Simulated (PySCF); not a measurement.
This PySCF input asks for the NMR shieldings of `Nc1cccnc1[S][GeH3]`, C₅H₈GeN₂S; the geometry comes from GFN2-xTB.

```python
import basis_set_exchange as bse
import numpy as np
from pyscf import gto, dft
from pyscf.prop import nmr

atoms = """
N    -0.475751   -2.580110    0.439379
C    -0.710409   -1.238556    0.321682
C    -1.991572   -0.704832    0.211353
C    -2.157134    0.659608    0.019717
C    -1.038681    1.466390   -0.050057
N     0.190913    0.975484    0.060428
C     0.355854   -0.322686    0.236675
S     2.025813   -0.828900    0.374781
Ge    2.731167    1.271601    0.148373
H     0.451204   -2.851729    0.725047
H    -1.232600   -3.163105    0.753979
H    -2.847906   -1.360396    0.274775
H    -3.144267    1.084732   -0.069322
H    -1.104218    2.534769   -0.193149
H     2.289392    2.126703    1.290037
H     2.416471    1.827456   -1.201220
H     4.234725    1.115601    0.245458
"""
names = dict.fromkeys(["N", "C", "S", "Ge", "H"], "pcSseg-1")
basis = {el: gto.basis.parse(bse.get_basis(n, elements=[el], fmt="nwchem")) for el, n in names.items()}
mol = gto.M(atom=atoms, basis=basis, charge=0, verbose=0)
mf = dft.RKS(mol, xc="PBE0")
mf.grids.level = 2
mf.grids.alignment = dft.numint.BLKSIZE   # the property module wants whole blocks of grid points
mf.conv_tol = 1e-9
mf.kernel()

calc = nmr.RKS(mf)   # GIAO
C = mf.mo_coeff
Co = C[:, mf.mo_occ > 0]
resp = mf.gen_response(singlet=True, hermi=2)
def vind(x):   # induced exchange potential for any number of trial vectors
    d = np.einsum("pi,xij,qj->xpq", C, 2 * x.reshape(-1, C.shape[1], Co.shape[1]), Co, optimize=True)
    return np.einsum("xpq,pi,qj->xij", resp(d - d.transpose(0, 2, 1)), C, Co, optimize=True).ravel()
mo1, _ = nmr.rhf.solve_mo1(calc, with_cphf=vind)
sigma = calc.kernel(mo1)
for i, s in enumerate(sigma):   # ppm
    w = np.linalg.eigvalsh((s + s.T) / 2)
    print("%2d %-2s iso %8.1f  s11 %8.1f  s22 %8.1f  s33 %8.1f" % (i, mol.atom_pure_symbol(i), w.mean(), *w))
```

Question: Give the expected output.

Answer: 
```
 0 N  iso    192.7  s11    165.8  s22    177.4  s33    234.9
 1 C  iso     41.6  s11    -47.1  s22     19.8  s33    152.2
 2 C  iso     65.6  s11    -21.6  s22     50.6  s33    167.8
 3 C  iso     61.7  s11    -46.7  s22     59.0  s33    172.8
 4 C  iso     46.0  s11    -52.2  s22     44.2  s33    145.9
 5 N  iso    -77.4  s11   -302.7  s22   -151.1  s33    221.7
 6 C  iso     38.1  s11    -31.6  s22     19.6  s33    126.4
 7 S  iso    545.6  s11    359.8  s22    387.0  s33    890.0
 8 Ge iso   1530.6  s11   1379.6  s22   1563.0  s33   1649.1
 9 H  iso     27.7  s11     18.6  s22     30.4  s33     34.1
10 H  iso     28.0  s11     20.6  s22     26.3  s33     37.1
11 H  iso     24.9  s11     20.8  s22     25.2  s33     28.6
12 H  iso     24.7  s11     21.8  s22     25.2  s33     27.2
13 H  iso     23.9  s11     19.5  s22     24.7  s33     27.6
14 H  iso     26.9  s11     20.0  s22     22.3  s33     38.4
15 H  iso     26.8  s11     19.9  s22     22.2  s33     38.4
16 H  iso     27.2  s11     20.1  s22     21.9  s33     39.5
```

These numbers come from an equivalent density-fitted implementation of the same equations, which agrees with the script to about 0.01 ppm for H and up to a few tenths of a ppm for heavy atoms, so last digits may differ.

Relativistic effects, spin–orbit coupling among them, are left out; they matter for Ge and for the light atoms bonded to it.

Size and cost of the density-fitted run: 224 basis functions, 91 s wall time on 1 thread of an Arm Neoverse N1, shared host; peak memory 0.98 GiB.
